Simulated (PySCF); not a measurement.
## Mass spectrum arithmetic for `COCC[C@H]([O])O`

Species: `COCC[C@H]([O])O` [radical].

Calculated from tabulated atomic weights, isotope masses and abundances; no fragmentation.

**Question.** Molar mass and exact mass?

**Answer.** For C4H9O3, with standard atomic weights, 4 × 12.011 + 3 × 15.999 + 9 × 1.008 = 105.113 g/mol. From the most abundant isotopes (12C, 16O, 1H), 4 × 12.000000 + 3 × 15.994915 + 9 × 1.007825 = 105.0552 u.

**Question.** Give the isotope pattern of the singly charged cation M+, merging species of the same nominal mass.

**Answer.** 
| nominal mass | m/z (centroid) | relative intensity |
| --- | --- | --- |
| 105 | 105.0546 | 100.0 |
| 106 | 106.0581 | 4.5 |
| 107 | 107.0592 | 0.7 |

Lines under 0.1 % of the tallest are left out. One electron mass, 0.00055 u, is taken off. Abundances used (%; other tables differ somewhat): 12C 98.93, 13C 1.07; 16O 99.757, 17O 0.038, 18O 0.205; 1H 99.9885, 2H 0.0115.

**Question.** What resolving power m/Δm just matches the spacing of the species with one 13C and with one 17O?

**Answer.** They lie 0.00086 u apart at mass 106.06, so m/Δm is about 120000.

**Question.** Which singly substituted isotopologues are there?

**Answer.** Intensity in % of the monoisotopic species:

| isotope | mass shift (u) | m/z | intensity (%) |
| --- | --- | --- | --- |
| 13C | +1.00335 | 106.0580 | 4.33 |
| 17O | +1.00422 | 106.0588 | 0.11 |
| 2H | +1.00628 | 106.0609 | 0.10 |
| 18O | +2.00425 | 107.0589 | 0.62 |

Species under 0.02 % are left out.

**Question.** How much CO2 and H2O would complete combustion of 5.00 mg give?

**Answer.** 47.57 μmol of compound give 8.37 mg CO2 and 3.86 mg H2O.

Cost: the run behind this (16 atoms in its input) took 54 s of wall time on one thread (processor not recorded).
